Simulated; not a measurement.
Consider the ligand exchange at the Hf–Br bond: `[CH3][Hf]([F])([F])[Br]` + H–F → `[CH3][Hf]([F])([F])[F]` + HBr.

Isolated molecules relaxed with PBE0-D4/def2-TZVP; ΔE leaves out vibrations. CCSD(T)/CBS is the MP2 limit (def2-TZVPP, def2-QZVPP) plus CCSD(T) − MP2 in def2-TZVPP, frozen cores. This one scheme is used for every species. Functionals use def2-TZVPP. Elements past krypton have def2 core potentials. For Br, Hf outer-core shells are correlated without core-valence functions, which leaves a few kJ/mol of doubt a bond. Scalar relativity is left out up to krypton.

Task: Is it downhill or uphill in electronic energy at CCSD(T)/CBS, and by how much? (Best estimate.)

Result: The calculation gave: Downhill: ΔE = -12.0 kJ/mol.

Task: What do these levels give: B97M-V, PBE0-D4, BHLYP-D4, CAM-B3LYP-D4, ωB97M-V, r2SCANh, r2SCAN0, RPA@PBE/def2-TZVPP, CCSD/def2-TZVPP, MP2/def2-QZVPP, HF/CBS(def2), MP2/CBS(def2)? (Estimate.)

Result: the program gave: B97M-V -27.1, PBE0-D4 -15.9, BHLYP-D4 -17.2, CAM-B3LYP-D4 -30.8, ωB97M-V -23.0, r2SCANh -20.3, r2SCAN0 -16.2, RPA@PBE/def2-TZVPP -19.8, CCSD/def2-TZVPP -16.5, MP2/def2-QZVPP -7.2, HF/CBS(def2) -17.5, MP2/CBS(def2) -5.3 kJ/mol.

Largest T1 diagnostic among the species: 0.016.

From r2SCAN to r2SCAN0 (25 % exact exchange), in def2-TZVPP and without D4, ΔE moves by +7.1 kJ/mol. The D4 term adds +4.6 kJ/mol with B3LYP and +2.7 kJ/mol with PBE0; it sums over pairs of atoms, weighted by their polarisabilities, and B3LYP, whose exchange is more repulsive, gets the larger term. Leaving LDA and LC-ωPBE aside and taking each functional with its dispersion term where it has one, the values, not all of them listed here, spread over 22.0 kJ/mol, from BLYP-D4 to PBE-QIDH. LDA lies +3.4 kJ/mol from PBE without D4.

B3LYP here is the variant with VWN-RPA as its local correlation; programs differ in this.

Wall-clock times of runs on species here (2 to 8 atoms): BLYP-D4/def2-TZVPP single point (4 runs), 0.15 to 2 s each; B3LYP-D4/def2-TZVPP single point (4 runs), 0.25 to 4.4 s each; wB97M-V/def2-TZVPP single point (4 runs), 0.55 to 12 s each; CCSD(T)/def2-TZVPP single point (4 runs), 0.25 s to 4.4 min each. They ran on 2 to 4 threads of various AMD EPYC and Arm Neoverse processors (where recorded). Some hosts were shared, and the program was a development build.
